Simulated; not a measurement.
Molecular dynamics of AlClFLi

Input file:

```yaml
crystal:
  periodic: [false, false, false]
  atoms:
    - { symbol: Li, position_ang: [-0.42118, 0.459717, 2.423836] }
    - { symbol: Al, position_ang: [-0.002027, -0.093075, -0.06934] }
    - { symbol: F, position_ang: [-0.13912, -1.647891, -0.715054] }
    - { symbol: Cl, position_ang: [0.562328, 1.281239, -1.639441] }
basis:
  gaussian: { orbitals: def2-SVP }
hamiltonian:
  xc: b3lyp
md:
  timestep: 1.0
  n_steps: 150
  ensemble: nvt_langevin
  temperature: 1000.0
  initial_velocities: maxwell_boltzmann
  seed: 191164
  friction: 0.005
scf:
  lower_state_search: "off"
```

Command:

```bash
$ dft run input.yaml --threads 1 --pin off --max-ram 2048MiB --backend cpu --events-out ev --progress --plain --runs-dir out
```

It starts from a relaxed structure.

Output, in part (one step line in 2, the closing report, with atoms numbered from 0):

```
md step     0: t =     0.00 fs  T =   750.0 K  F+E_penalty+E_count = -22037.60373411 eV  E_kin = 0.387780 eV  (13 SCF iters)
md step     2: t =     2.00 fs  T =   686.5 K  F+E_penalty+E_count = -22037.59603051 eV  E_kin = 0.354953 eV  (20 SCF iters)
md step     4: t =     4.00 fs  T =   674.6 K  F+E_penalty+E_count = -22037.57487893 eV  E_kin = 0.348809 eV  (19 SCF iters)
md step     6: t =     6.00 fs  T =   728.3 K  F+E_penalty+E_count = -22037.54284076 eV  E_kin = 0.376560 eV  (20 SCF iters)
md step     8: t =     8.00 fs  T =   679.8 K  F+E_penalty+E_count = -22037.51209556 eV  E_kin = 0.351483 eV  (14 SCF iters)
md step    10: t =    10.00 fs  T =   695.5 K  F+E_penalty+E_count = -22037.50067904 eV  E_kin = 0.359607 eV  (14 SCF iters)
md step    12: t =    12.00 fs  T =   678.8 K  F+E_penalty+E_count = -22037.50361725 eV  E_kin = 0.350989 eV  (14 SCF iters)
md step    14: t =    14.00 fs  T =   728.5 K  F+E_penalty+E_count = -22037.51988640 eV  E_kin = 0.376652 eV  (21 SCF iters)
md step    16: t =    16.00 fs  T =   876.5 K  F+E_penalty+E_count = -22037.52997344 eV  E_kin = 0.453203 eV  (21 SCF iters)
md step    18: t =    18.00 fs  T =   814.0 K  F+E_penalty+E_count = -22037.52355068 eV  E_kin = 0.420887 eV  (21 SCF iters)
md step    20: t =    20.00 fs  T =   832.4 K  F+E_penalty+E_count = -22037.50104188 eV  E_kin = 0.430368 eV  (21 SCF iters)
md step    22: t =    22.00 fs  T =   698.9 K  F+E_penalty+E_count = -22037.47046346 eV  E_kin = 0.361377 eV  (20 SCF iters)
md step    24: t =    24.00 fs  T =   605.2 K  F+E_penalty+E_count = -22037.43979590 eV  E_kin = 0.312913 eV  (14 SCF iters)
md step    26: t =    26.00 fs  T =   487.1 K  F+E_penalty+E_count = -22037.42717603 eV  E_kin = 0.251850 eV  (14 SCF iters)
md step    28: t =    28.00 fs  T =   486.0 K  F+E_penalty+E_count = -22037.43136718 eV  E_kin = 0.251300 eV  (14 SCF iters)
md step    30: t =    30.00 fs  T =   505.3 K  F+E_penalty+E_count = -22037.44721803 eV  E_kin = 0.261273 eV  (14 SCF iters)
md step    32: t =    32.00 fs  T =   535.7 K  F+E_penalty+E_count = -22037.47649621 eV  E_kin = 0.276993 eV  (14 SCF iters)
md step    34: t =    34.00 fs  T =   590.9 K  F+E_penalty+E_count = -22037.50934979 eV  E_kin = 0.305534 eV  (21 SCF iters)
md step    36: t =    36.00 fs  T =   608.8 K  F+E_penalty+E_count = -22037.52963283 eV  E_kin = 0.314763 eV  (19 SCF iters)
md step    38: t =    38.00 fs  T =   624.1 K  F+E_penalty+E_count = -22037.53068625 eV  E_kin = 0.322698 eV  (20 SCF iters)
md step    40: t =    40.00 fs  T =   611.4 K  F+E_penalty+E_count = -22037.50621265 eV  E_kin = 0.316108 eV  (20 SCF iters)
md step    42: t =    42.00 fs  T =   532.3 K  F+E_penalty+E_count = -22037.46121644 eV  E_kin = 0.275239 eV  (20 SCF iters)
md step    44: t =    44.00 fs  T =   435.7 K  F+E_penalty+E_count = -22037.40254248 eV  E_kin = 0.225269 eV  (20 SCF iters)
md step    46: t =    46.00 fs  T =   363.2 K  F+E_penalty+E_count = -22037.35045339 eV  E_kin = 0.187772 eV  (16 SCF iters)
md step    48: t =    48.00 fs  T =   364.2 K  F+E_penalty+E_count = -22037.33220895 eV  E_kin = 0.188328 eV  (14 SCF iters)
md step    50: t =    50.00 fs  T =   443.5 K  F+E_penalty+E_count = -22037.34863898 eV  E_kin = 0.229323 eV  (14 SCF iters)
md step    52: t =    52.00 fs  T =   595.8 K  F+E_penalty+E_count = -22037.38685568 eV  E_kin = 0.308077 eV  (21 SCF iters)
md step    54: t =    54.00 fs  T =   769.5 K  F+E_penalty+E_count = -22037.43088929 eV  E_kin = 0.397868 eV  (21 SCF iters)
md step    56: t =    56.00 fs  T =   946.7 K  F+E_penalty+E_count = -22037.45580121 eV  E_kin = 0.489491 eV  (21 SCF iters)
md step    58: t =    58.00 fs  T =  1037.0 K  F+E_penalty+E_count = -22037.45221759 eV  E_kin = 0.536169 eV  (21 SCF iters)
md step    60: t =    60.00 fs  T =   938.9 K  F+E_penalty+E_count = -22037.42260443 eV  E_kin = 0.485460 eV  (21 SCF iters)
md step    62: t =    62.00 fs  T =   818.0 K  F+E_penalty+E_count = -22037.37730197 eV  E_kin = 0.422913 eV  (21 SCF iters)
md step    64: t =    64.00 fs  T =   806.7 K  F+E_penalty+E_count = -22037.32614709 eV  E_kin = 0.417078 eV  (21 SCF iters)
md step    66: t =    66.00 fs  T =   790.9 K  F+E_penalty+E_count = -22037.27455966 eV  E_kin = 0.408948 eV  (15 SCF iters)
md step    68: t =    68.00 fs  T =   761.0 K  F+E_penalty+E_count = -22037.24808396 eV  E_kin = 0.393460 eV  (14 SCF iters)
md step    70: t =    70.00 fs  T =   809.2 K  F+E_penalty+E_count = -22037.24471423 eV  E_kin = 0.418415 eV  (15 SCF iters)
md step    72: t =    72.00 fs  T =   801.5 K  F+E_penalty+E_count = -22037.25689401 eV  E_kin = 0.414406 eV  (14 SCF iters)
md step    74: t =    74.00 fs  T =   809.7 K  F+E_penalty+E_count = -22037.28871238 eV  E_kin = 0.418641 eV  (13 SCF iters)
md step    76: t =    76.00 fs  T =   866.3 K  F+E_penalty+E_count = -22037.34312518 eV  E_kin = 0.447899 eV  (21 SCF iters)
md step    78: t =    78.00 fs  T =   891.6 K  F+E_penalty+E_count = -22037.40390265 eV  E_kin = 0.460978 eV  (21 SCF iters)
md step    80: t =    80.00 fs  T =   887.3 K  F+E_penalty+E_count = -22037.45807293 eV  E_kin = 0.458781 eV  (21 SCF iters)
md step    82: t =    82.00 fs  T =   967.2 K  F+E_penalty+E_count = -22037.48632272 eV  E_kin = 0.500072 eV  (20 SCF iters)
md step    84: t =    84.00 fs  T =   756.5 K  F+E_penalty+E_count = -22037.47014960 eV  E_kin = 0.391150 eV  (20 SCF iters)
md step    86: t =    86.00 fs  T =   691.3 K  F+E_penalty+E_count = -22037.41326648 eV  E_kin = 0.357438 eV  (20 SCF iters)
md step    88: t =    88.00 fs  T =   615.5 K  F+E_penalty+E_count = -22037.33487144 eV  E_kin = 0.318237 eV  (20 SCF iters)
md step    90: t =    90.00 fs  T =   475.0 K  F+E_penalty+E_count = -22037.27979132 eV  E_kin = 0.245599 eV  (14 SCF iters)
md step    92: t =    92.00 fs  T =   397.2 K  F+E_penalty+E_count = -22037.28982477 eV  E_kin = 0.205386 eV  (13 SCF iters)
md step    94: t =    94.00 fs  T =   571.7 K  F+E_penalty+E_count = -22037.36242879 eV  E_kin = 0.295586 eV  (20 SCF iters)
md step    96: t =    96.00 fs  T =   846.6 K  F+E_penalty+E_count = -22037.45688826 eV  E_kin = 0.437742 eV  (20 SCF iters)
md step    98: t =    98.00 fs  T =   920.7 K  F+E_penalty+E_count = -22037.52671569 eV  E_kin = 0.476016 eV  (20 SCF iters)
md step   100: t =   100.00 fs  T =  1002.2 K  F+E_penalty+E_count = -22037.54863898 eV  E_kin = 0.518174 eV  (20 SCF iters)
md step   102: t =   102.00 fs  T =   941.4 K  F+E_penalty+E_count = -22037.52567282 eV  E_kin = 0.486737 eV  (20 SCF iters)
md step   104: t =   104.00 fs  T =   850.4 K  F+E_penalty+E_count = -22037.47108230 eV  E_kin = 0.439677 eV  (21 SCF iters)
md step   106: t =   106.00 fs  T =   657.0 K  F+E_penalty+E_count = -22037.40240895 eV  E_kin = 0.339707 eV  (21 SCF iters)
md step   108: t =   108.00 fs  T =   593.2 K  F+E_penalty+E_count = -22037.33277325 eV  E_kin = 0.306702 eV  (21 SCF iters)
md step   110: t =   110.00 fs  T =   395.0 K  F+E_penalty+E_count = -22037.27718128 eV  E_kin = 0.204206 eV  (14 SCF iters)
md step   112: t =   112.00 fs  T =   319.2 K  F+E_penalty+E_count = -22037.25021986 eV  E_kin = 0.165033 eV  (13 SCF iters)
md step   114: t =   114.00 fs  T =   328.1 K  F+E_penalty+E_count = -22037.26856432 eV  E_kin = 0.169616 eV  (13 SCF iters)
md step   116: t =   116.00 fs  T =   445.9 K  F+E_penalty+E_count = -22037.31250142 eV  E_kin = 0.230563 eV  (14 SCF iters)
md step   118: t =   118.00 fs  T =   762.8 K  F+E_penalty+E_count = -22037.38312253 eV  E_kin = 0.394378 eV  (21 SCF iters)
md step   120: t =   120.00 fs  T =   816.3 K  F+E_penalty+E_count = -22037.45312350 eV  E_kin = 0.422037 eV  (21 SCF iters)
md step   122: t =   122.00 fs  T =   916.1 K  F+E_penalty+E_count = -22037.50786738 eV  E_kin = 0.473678 eV  (21 SCF iters)
md step   124: t =   124.00 fs  T =   943.8 K  F+E_penalty+E_count = -22037.52597207 eV  E_kin = 0.487983 eV  (21 SCF iters)
md step   126: t =   126.00 fs  T =   798.9 K  F+E_penalty+E_count = -22037.49960775 eV  E_kin = 0.413073 eV  (21 SCF iters)
md step   128: t =   128.00 fs  T =   704.5 K  F+E_penalty+E_count = -22037.43376986 eV  E_kin = 0.364250 eV  (21 SCF iters)
md step   130: t =   130.00 fs  T =   610.4 K  F+E_penalty+E_count = -22037.35420781 eV  E_kin = 0.315582 eV  (21 SCF iters)
md step   132: t =   132.00 fs  T =   463.3 K  F+E_penalty+E_count = -22037.30690732 eV  E_kin = 0.239552 eV  (14 SCF iters)
md step   134: t =   134.00 fs  T =   472.4 K  F+E_penalty+E_count = -22037.32209174 eV  E_kin = 0.244228 eV  (14 SCF iters)
md step   136: t =   136.00 fs  T =   626.3 K  F+E_penalty+E_count = -22037.38031499 eV  E_kin = 0.323800 eV  (21 SCF iters)
md step   138: t =   138.00 fs  T =   748.6 K  F+E_penalty+E_count = -22037.43805439 eV  E_kin = 0.387039 eV  (20 SCF iters)
md step   140: t =   140.00 fs  T =   833.5 K  F+E_penalty+E_count = -22037.46981879 eV  E_kin = 0.430934 eV  (20 SCF iters)
md step   142: t =   142.00 fs  T =   760.1 K  F+E_penalty+E_count = -22037.46591559 eV  E_kin = 0.392991 eV  (20 SCF iters)
md step   144: t =   144.00 fs  T =   711.4 K  F+E_penalty+E_count = -22037.43777688 eV  E_kin = 0.367818 eV  (20 SCF iters)
md step   146: t =   146.00 fs  T =   637.2 K  F+E_penalty+E_count = -22037.39424174 eV  E_kin = 0.329452 eV  (21 SCF iters)
md step   148: t =   148.00 fs  T =   673.2 K  F+E_penalty+E_count = -22037.34473298 eV  E_kin = 0.348050 eV  (21 SCF iters)
md step   150: t =   150.00 fs  T =   581.9 K  F+E_penalty+E_count = -22037.29860280 eV  E_kin = 0.300855 eV  (15 SCF iters)
Total energy: -22037.29887251 eV, -809.8557961471 hartree
Atom 0 at    -1.414973     1.331276     2.092282 Å, force     0.048273    -0.153035    -0.082198 eV/Å
Atom 1 at     0.002759     0.165970     0.231425 Å, force     1.287844    -1.482286    -1.186001 eV/Å
Atom 2 at     0.597415    -1.503447    -0.183860 Å, force    -0.910977     2.405055     0.625795 eV/Å
Atom 3 at     0.923190     1.667592    -1.207656 Å, force    -0.425140    -0.769733     0.642404 eV/Å
Dipole moment:    -1.183213     0.765294     1.499284 e Å
```

The run went to its last step. The mean temperature of the second half is 30 % below the set value. A run of 0.15 ps of so small a system gives no equilibrium averages.

The same pairs are bonded in the first frame and the last. Pairs count as bonded within 1.25 times the sum of covalent radii (0.12 Å more for H–H).

Last frame:

```xyz
4
Properties=species:S:1:pos:R:3
Li -1.415 1.331 2.092
Al 0.003 0.166 0.231
F 0.597 -1.503 -0.184
Cl 0.923 1.668 -1.208
```

Run time: 100 s on 1 thread of Intel(R) Xeon(R) 6975P-C (Granite Rapids) (shared host), peak memory 0.12 GiB.
